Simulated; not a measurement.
Question: The americium ion Am39+, 56 electrons, occupied as [Kr] 4d10 4f10. All-electron calculation, Dirac Kohn-Sham, PBE, spin-unpolarised, spherical densities, finite nucleus; open shells fill j = l - 1/2 first; Fermi nuclear charge, rms radius 5.9048 fm. Program: a radial shooting solver on a logarithmic mesh with Libxc functionals. Some entries of the table are withheld. Estimate them.

orbital,occ.,eigenvalue (Ry),<r^2> (bohr^2),r(max) (bohr)
1s1/2,2,-9300.391,0.0002391,0.007664
2s1/2,2,-1844.237,0.003500,0.04622
2p1/2,2,-1786.404,0.002390,(1)
2p3/2,4,-1455.803,0.003549,(2)
3s1/2,2,-547.1294,0.02254,0.1305
3p1/2,2,-520.4093,0.02015,(3)
3p3/2,4,-443.1000,0.02612,(4)
3d3/2,4,-400.6630,0.01949,(5)
3d5/2,6,-385.2179,0.02106,(6)
4s1/2,2,-212.7811,(7),0.2866
4p1/2,2,-200.5166,0.09797,0.2816
4p3/2,4,-178.6205,0.1209,0.3148
4d3/2,4,-159.1262,0.1161,0.3003
4d5/2,6,-154.9728,0.1227,0.3094
4f5/2,6,-129.9016,(8),(9)
4f7/2,4,-128.7074,(10),(11)

Answer: 
(1) 2p1/2 r(max) (bohr): 0.03265
(2) 2p3/2 r(max) (bohr): 0.04197
(3) 3p1/2 r(max) (bohr): 0.1204
(4) 3p3/2 r(max) (bohr): 0.1388
(5) 3d3/2 r(max) (bohr): 0.1064
(6) 3d5/2 r(max) (bohr): 0.1112
(7) 4s1/2 <r^2> (bohr^2): 0.09946
(8) 4f5/2 <r^2> (bohr^2): 0.1060
(9) 4f5/2 r(max) (bohr): 0.2560
(10) 4f7/2 <r^2> (bohr^2): 0.1088
(11) 4f7/2 r(max) (bohr): 0.2598

Cost: the calculation behind this needed 0.1 s of wall time on one thread (processor not recorded).
